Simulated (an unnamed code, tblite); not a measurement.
Removing an electron: [CpRu(CO)2]2 bridged (C₁₄H₁₀O₄Ru₂). Charge 0, multiplicity 1. Geometry: PBE-D4/def2-SVP. The unnamed code, gas phase; energy differences of separate SCF runs; the oxidised species was run as a doublet alone.

```csv
atom,x (Å),y (Å),z (Å)
Ru1,-0.3757,0.7904,-1.0378
C2,-1.9450,-0.1405,-1.3131
O3,-2.9475,-0.7099,-1.5109
C4,0.7113,-0.9210,-0.9573
O5,1.2731,-1.6478,-1.7149
Ru6,0.3748,-0.7897,1.0386
C7,1.9459,0.1388,1.3118
O8,2.9490,0.7074,1.5092
C9,-0.7117,0.9227,0.9588
O10,-1.2717,1.6507,1.7163
C11,1.2832,2.4030,-1.2407
C12,0.0211,3.0698,-1.0723
C13,-0.8227,2.6962,-2.1611
C14,-0.0649,1.8150,-3.0327
C15,1.2347,1.6550,-2.4669
C16,0.1383,-1.8529,3.0190
C17,-1.1841,-1.6345,2.5299
C18,-1.3249,-2.3519,1.2924
C19,-0.0985,-3.0583,1.0420
C20,0.8158,-2.7416,2.0905
H21,2.1437,2.4735,-0.5645
H22,-0.2608,3.7134,-0.2305
H23,-1.8493,3.0415,-2.3324
H24,-0.4210,1.3778,-3.9730
H25,2.0401,1.0315,-2.8734
H26,0.5600,-1.4511,3.9480
H27,-1.9432,-0.9927,2.9929
H28,-2.2219,-2.3772,0.6620
H29,0.1145,-3.6915,0.1724
H30,1.8371,-3.1263,2.1978
```

In the def2 sets Ru takes a core potential; there is no spin–orbit coupling. The xTB rows come from tblite. Single mean-field runs in def2-TZVP are fitted with def2-universal-jkfit.

Question: Estimate orbital energies and vertical ionisation energies at: GFN1-xTB; GFN2-xTB; PBE-D4/def2-TZVP; PBE0-D4/def2-TZVP.

Answer: 
```tsv
level	−HOMO (eV)	vertical IE (eV)	−LUMO (eV)	HOMO–LUMO gap (eV)	remarks
GFN1-xTB	11.04	13.14	8.86	2.17	–
GFN2-xTB	9.99	12.18	7.78	2.20	–
PBE-D4/def2-TZVP	4.84	6.91	2.33	2.50	restricted SCF unstable in HF (singlet)
PBE0-D4/def2-TZVP	5.67	7.03	1.42	4.25	restricted SCF unstable in HF (singlet)
```

Relaxing the oxidised species (PBE-D4/def2-SVP) changes its energy by -0.10 eV at PBE-D4/def2-TZVP, so the adiabatic ionisation energy to this nearest minimum is 6.81 eV. At PBE0-D4/def2-TZVP it is 6.81 eV.  Run but left out: HF/def2-TZVP (singlet: restricted singlet, unstable in another Hartree–Fock run and untested here).  Raw xTB energy differences between charge states are shifted by several eV; the methods need an empirical correction for them.

Wall time of the runs with 30 atoms in the input: PBE-D4/def2-TZVP single point in the unnamed code (3 runs), 4.9 to 6 s each on one NVIDIA H100 GPU, with 2 threads; PBE0-D4/def2-TZVP single point in the unnamed code (2 runs), 6.5 to 12 s each on one NVIDIA H100 GPU, with 2 threads. They ran on 2 threads of AMD EPYC 7R13, plus one NVIDIA H100 GPU. The times give a sense of scale, and aren't a controlled comparison. The hosts and some GPUs were shared, and the unnamed code was a development build.
